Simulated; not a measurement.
The input (input.yaml):

```yaml
crystal:
  periodic: [false, false, false]
  atoms:
    - { symbol: Ge, position_ang: [0.0, 0.0, 0.0] }
    - { symbol: O, position_ang: [0.0, 0.0, 2.12] }
    - { symbol: H, position_ang: [-0.9095, -0.2814, 2.4571] }
    - { symbol: H, position_ang: [1.4616, 0.0, -0.5162] }
    - { symbol: O, position_ang: [-0.8337, 1.4443, -0.5894] }
    - { symbol: H, position_ang: [-1.7915, 1.2136, -0.8118] }
    - { symbol: H, position_ang: [-0.73, -1.2648, -0.5162] }
    - { symbol: Cl, position_ang: [0.9447, 2.1969, 0.7946] }
    - { symbol: H, position_ang: [0.4979, 1.158, 1.9346] }
basis:
  gaussian: { orbitals: def2-SVP }
hamiltonian:
  xc: b3lyp
relax:
  f_tol: 0.15
  max_steps: 25
  restrain:
    - { distance: [0, 7], at: 2.22, k: 30.0 }
    - { distance: [8, 1], at: 1.01, k: 30.0 }
    - { distance: [0, 1], at: 2.97, k: 30.0 }
    - { distance: [8, 7], at: 2.57, k: 30.0 }
```

Run as:

```bash
$ dft run input.yaml --threads 2 --pin off --max-ram 3072MiB --backend cpu --events-out ev --progress --plain --runs-dir out
```

Hardware: 2 threads of Arm Neoverse V2, with other jobs on the host.

Question: Roughly how long does this run take, and how much memory?

Answer: 62 s, with a peak of 0.23 GiB, for 23 ionic steps.
